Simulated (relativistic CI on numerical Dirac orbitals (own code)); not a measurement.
Energy levels of Bh75+

Method of calculation: Dirac-Coulomb-Breit CI, orbitals from a KLI potential per configuration, a model potential for QED, unscaled Slater integrals (own radial code, finite nucleus).

Configuration list (outside the closed core [Ar] 3d10): 4s²4p², 4s²4p4d, 4s4p³, 4s²4d², 4s²4p4f, 4p⁴, 4s4p²4d, 4s²4f², 4s4p²4f, 4p²4d², 4s²4d4f, 4s4p4d², 4p³4d, 4p²4f², 4s4p4d4f, 4p³4f. Levels of other configurations are missing.

| No. | Configuration | Term | J | E (eV) | % | Lifetime (s) |
| --- | --- | --- | --- | --- | --- | --- |
| 41 | 4s4p²(3P)<4P>4d | ⁵D | 0 | 1899.34 | 75 | 3.41e-13 |
| 42 | 4s4p²(3P)<4P>4d | ⁵F | 2 | 1899.99 | 42 | 2.54e-13 |
| 43 | 4s4p²(3P)<4P>4d | ⁵F | 3 | 1904.67 | 40 | 1.21e-12 |
| 44 | 4s4p²(1D)<2D>4d | ³G | 4 | 1919.72 | 33 | 6.06e-12 |
| 45 | 4s4p²(3P)<2P>4d | ³F | 2 | 1932.17 | 61 | 6.88e-14 |
| 46 | 4s4p²(1D)<2D>4d | ¹F | 3 | 1937.32 | 26 | 4.37e-14 |
| 47 | 4s4p²(3P)<2P>4d | ³D | 1 | 1939.10 | 24 | 4.22e-14 |
| 48 | 4s4p²(1D)<2D>4d | ³D | 2 | 1941.99 | 31 | 3.27e-14 |
| 49 | 4s4p²(3P)<2P>4d | ³D | 1 | 1943.12 | 36 | 4.20e-14 |
| 50 | 4s4p²(1D)<2D>4d | ³G | 3 | 1943.23 | 26 | 4.25e-14 |
| 51 | 4s4p²(1D)<2D>4d | ³D | 1 | 1966.29 | 37 | 2.15e-14 |
| 52 | 4s4p²(3P)<2P>4d | ³F | 2 | 1968.53 | 30 | 2.20e-14 |
| 53 | 4s4p²(1D)<2D>4d | ³P | 0 | 1970.52 | 67 | 2.46e-14 |
| 54 | 4s4p²(3P)<4P>4d | ⁵D | 4 | 2031.57 | 46 | 8.53e-12 |
| 55 | 4s²4d² | ³F | 2 | 2038.62 | 61 | 1.80e-14 |
| 56 | 4s4p²(1D)<2D>4d | ³G | 5 | 2049.89 | 63 | 2.09e-11 |
| 57 | 4s4p²(3P)<4P>4d | ³P | 2 | 2050.81 | 35 | 2.49e-13 |
| 58 | 4s²4d² | ³P | 0 | 2055.16 | 57 | 1.74e-14 |
| 59 | 4s4p²(3P)<4P>4d | ³F | 3 | 2060.41 | 40 | 3.69e-13 |
| 60 | 4s4p²(1D)<2D>4d | ³D | 3 | 2067.82 | 62 | 2.12e-13 |
| 61 | 4s4p²(3P)<4P>4d | ³P | 1 | 2069.59 | 33 | 4.23e-13 |
| 62 | 4s4p²(1D)<2D>4d | ³F | 4 | 2071.80 | 39 | 2.69e-13 |
| 63 | 4s4p²(1D)<2D>4d | ¹D | 2 | 2073.99 | 34 | 1.76e-13 |
| 64 | 4s4p²(3P)<2P>4d | ³D | 3 | 2079.44 | 42 | 5.40e-14 |
| 65 | 4s4p²(3P)<2P>4d | ³F | 4 | 2082.71 | 60 | 8.94e-14 |
| 66 | 4s4p²(3P)<4P>4d | ³D | 1 | 2084.36 | 37 | 1.19e-13 |
| 67 | 4s4p²(1D)<2D>4d | ³S | 1 | 2095.19 | 29 | 1.24e-13 |
| 68 | 4s4p²(3P)<4P>4d | ³P | 0 | 2095.74 | 52 | 2.33e-13 |
| 69 | 4s4p²(1D)<2D>4d | ³D | 2 | 2097.49 | 40 | 6.86e-14 |
| 70 | 4s4p²(1D)<2D>4d | ¹F | 3 | 2099.56 | 45 | 6.53e-14 |
| 71 | 4s4p²(3P)<2P>4d | ³P | 2 | 2102.92 | 43 | 5.22e-14 |
| 72 | 4p³(2P°)4d | ³D° | 2 | 2130.85 | 30 | 1.56e-13 |
| 73 | 4p³(2P°)4d | ³P° | 0 | 2137.19 | 60 | 1.24e-13 |
| 74 | 4p³(2P°)4d | ³D° | 1 | 2142.53 | 34 | 9.86e-14 |
| 75 | 4p³(2P°)4d | ³F° | 3 | 2143.83 | 27 | 7.48e-14 |
| 76 | 4s²4d² | ³F | 3 | 2160.57 | 52 | 6.10e-14 |
| 77 | 4s²4d² | ¹G | 4 | 2162.74 | 40 | 5.81e-14 |
| 78 | 4s²4d² | ³P | 2 | 2170.32 | 25 | 5.28e-14 |
| 79 | 4s²4d² | ³P | 1 | 2178.50 | 88 | 3.48e-14 |
| 80 | 4s²4d² | ³F | 3 | 2178.95 | 41 | 6.30e-14 |
| 81 | 4s4p<3P°>4d²(3F) | ⁵G° | 2 | 2182.14 | 52 | 1.10e-13 |
| 82 | 4s²4p4f | ³D | 1 | 2182.15 | 93 | 3.04e-13 |
| 83 | 4s²4p4f | ³D | 2 | 2182.26 | 28 | 7.32e-14 |
| 84 | 4s²4p4f | ³G | 4 | 2194.58 | 32 | 7.69e-14 |
| 85 | 4s4p<1P°>4d²(3F) | ³G° | 3 | 2199.04 | 25 | 1.08e-13 |

Energies count from the lowest computed level; ° marks odd parity; lifetimes are radiative, by E1, M1, E2, M2 decay to levels of this space only. Percentages are summed over parent terms; the parents shown are those of the largest component, closed shells are left out there, and <> holds an intermediate term.

The mean weight of the leading LS term, summed over parents, in these 45 levels is 44 %, and that of the leading jj configuration (from the same eigenvectors) 89 %, so jj coupling describes them better and the LS labels are nominal.

At this charge energies of transitions that change n are usually good to better than 1 %, and those within a shell (Δn = 0) to a few per cent.

LS names give the leading component of a level, which can be under half, so a name can repeat, a term be missing and a line seem to break the LS rules.

Cost: the calculation behind this took 1.5 s on one thread (processor not recorded).
